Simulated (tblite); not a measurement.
Compound: C₅H₁₀OSSi.
SMILES with atom numbers: `[CH2:1]=[CH:2][CH2:3][O:4][Si@@H:5]([SH:6])[CH:7]=[CH2:8]` (hydrogens: H9, H10 on C1; H11 on C2; H12, H13 on C3; H14 on Si5; H15 on S6; H16 on C7; H17, H18 on C8)

Computed geometry: GFN2-xTB, gas phase.

**Question.** Give the optimised bond lengths and angles.

**Answer.** 
```csv
bond,length (Å),order
C1=C2,1.319,double
C2–C3,1.497,single
C3–O4,1.405,single
O4–Si5,1.619,single
Si5–S6,2.147,single
Si5–C7,1.881,single
C7=C8,1.325,double
C1–H9,1.078,single
C1–H10,1.077,single
C2–H11,1.081,single
C3–H12,1.094,single
C3–H13,1.099,single
Si5–H14,1.464,single
S6–H15,1.322,single
C7–H16,1.083,single
C8–H17,1.079,single
C8–H18,1.080,single
```

Orders are formal, as drawn. A selection of angles:
```csv
angle,degrees
C1–C2–C3,124.3
C2–C3–O4,111.1
C3–O4–Si5,128.9
O4–Si5–S6,101.0
O4–Si5–C7,117.0
S6–Si5–C7,108.7
Si5–C7–C8,125.7
H15–S6–Si5,96.0
```

Dihedral angles: C1–C2–C3–O4 -136° (anticlinal); C2–C3–O4–Si5 108° (anticlinal); C3–O4–Si5–S6 178° (antiperiplanar); O4–Si5–C7–C8 4° (synperiplanar); H15–S6–Si5–O4 -10° (synperiplanar).

Of the pairs four or more bonds apart, C2···H17 is among the closest relative to their van der Waals radii: 2.66 Å, 92 % of the sum of Bondi's values. The C–C distances run from 1.319 Å (C1=C2, drawn double) to 1.497 Å (C2–C3, drawn single), a spread of 0.178 Å. Si5 (oxygen-bound silicon) is distorted tetrahedral (angles from 101.0° to 117.0°).

Point group: C1 (no symmetry element, even within 0.4 Å). Its GFN2-xTB frequencies are all real (lowest 21 cm⁻¹). The numbers are those of one conformer (C1–C2–C3–O4 -136°, C2–C3–O4–Si5 108°, C3–O4–Si5–S6 178°, O4–Si5–S6–H -10°, O4–Si5–C7–C8 4°). 3 starts were optimised and ended at 0.00, 0.85 and 1.15 kcal/mol (GFN2-xTB); the lowest of these is shown.

On one thread, Intel Xeon at 2.50 GHz (x86_64), no GPU, shared host, this took 6.8 s. These figures are those of the optimisation.
